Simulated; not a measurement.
gold atom (Au), doublet (core potentials on Au).

The program was given this input:
Input:
```yaml
crystal:
  periodic: [false, false, false]
  atoms:
    - {symbol: Au, position_ang: [0.00000000, 0.00000000, 0.00000000]}
basis:
  gaussian:
    orbitals: def2-TZVP
hamiltonian:
  xc: r2scan
magnetization: {spin_polarized: true, initial_magnetization: 1}
```

Task: What number of basis functions does R2SCAN/def2-TZVP give?

Result: 40

Task: Give the total energy at the level R2SCAN/def2-TZVP.

Result: -135.7589 Eh
